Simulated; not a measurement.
# Match the barriers

Saddle point of CH7NOSi, singlet (CH₇NOSi ([CH3][NH][SiH2][OH]) → CH₅N ([CH3][NH2]) + SiH₂O ([O][SiH2]) (still joined by a long Si–N bond); bonds formed: N2–H5; bonds broken: O4–H5; bonds weakened to dative contacts: Si1–N2), PBE0-D4/def2-TZVP structure:

Si1  (-1.078, 0.716, 0.780)
N2  (0.315, -0.414, 0.298)
C3  (0.767, -0.555, -1.084)
O4  (0.024, 1.629, 1.459)
H5  (0.721, 0.561, 0.934)
H6  (-1.752, 1.140, -0.479)
H7  (-2.039, -0.059, 1.611)
H8  (0.387, -1.283, 0.815)
H9  (0.132, -1.242, -1.648)
H10  (0.728, 0.422, -1.567)
H11  (1.797, -0.915, -1.120)
(Å)

Program: an electronic-structure code. Basis: def2-TZVPP, with def2-QZVPP for the basis limit. Cores are frozen in the correlated methods. Extrapolation: Hartree–Fock as exp(−7.88 √X), correlation as X^−2.97. Four methods, as single points on the PBE0-D4 structures, gave these electronic barriers from the start structure: 33.33, 36.65, 38.22, 53.01 kcal/mol.

Q: The methods were, in alphabetical order, HF, MP2, PBE-D4, r2SCAN-D4. Which gave which? (A judgement: the text doesn't fix the answer.)

A: The calculation gives: PBE-D4 33.33; r2SCAN-D4 36.65; MP2 38.22; HF 53.01 kcal/mol. For comparison, CCSD(T) at an estimated basis limit (MP2 extrapolated from triple and quadruple zeta, plus CCSD(T) − MP2 in triple zeta) gives 39.99 kcal/mol.

The T1 diagnostic stays at or below 0.014.

Labels in which every atom is bracketed show which atoms are joined, not bond orders.

For scale, one of the runs: CCSD(T)/def2-TZVPP, 233 basis functions (an equivalent command: `dft run in.yaml --threads 4`). Time: 98 s of wall clock on 4 CPU threads; the host was shared. Peak host memory: 4.2 GiB.
